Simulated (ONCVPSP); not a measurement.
**Pseudopotential generation for neptunium: ONCV, PBEsol, scalar-relativistic.**

ONCVPSP 4.0.1 input, shortened (lines: element, Z, core and valence counts, functional; n l f; lmax; l rc ep ncon nbas qcut; lloc lpopt rc5 dvloc0; l nproj debl; icmod fcfact rcfact), PBEsol, scalar-relativistic:

```
  Np 93.00   13    5  -116133      upf
    1    0    2.00
    2    0    2.00
    2    1    6.00
    3    0    2.00
    3    1    6.00
    3    2   10.00
    4    0    2.00
    4    1    6.00
    4    2   10.00
    4    3   14.00
    5    0    2.00
    5    1    6.00
    5    2   10.00
    5    3    4.00
    6    0    2.00
    6    1    6.00
    6    2    1.00
    7    0    2.00
    3
    0    1.95    0.00    4    8    4.70
    1    1.90    0.00    4    8    4.30
    2    4.00    0.00    4    8    4.20
    3    1.20    0.00    4    8   10.20
    3    5    1.20    0.00
    0    2    1.20
    1    1    3.50
    2    2    2.70
    3    0    3.40
    0    0.00    0.00
```

* Cutoffs needed: 54 Ha and 169 Ha (the cutoffs (Ha) at which the residual kinetic energy of the hardest occupied pseudo-wave falls to 1 and 0.1 mHa per electron)
* Ghost test: ghosts flagged at negative energy: s at -141.2 eV, p at -106.1 eV; GHOST(+) flagged for d at 77.6 eV; a true bound ghost makes a file unfit for plane-wave use
* Configuration tests: 1 of 4 tests not solved or not reliable

Timing: the ONCVPSP run behind this took 8.8 s of wall time on one thread (processor not recorded).
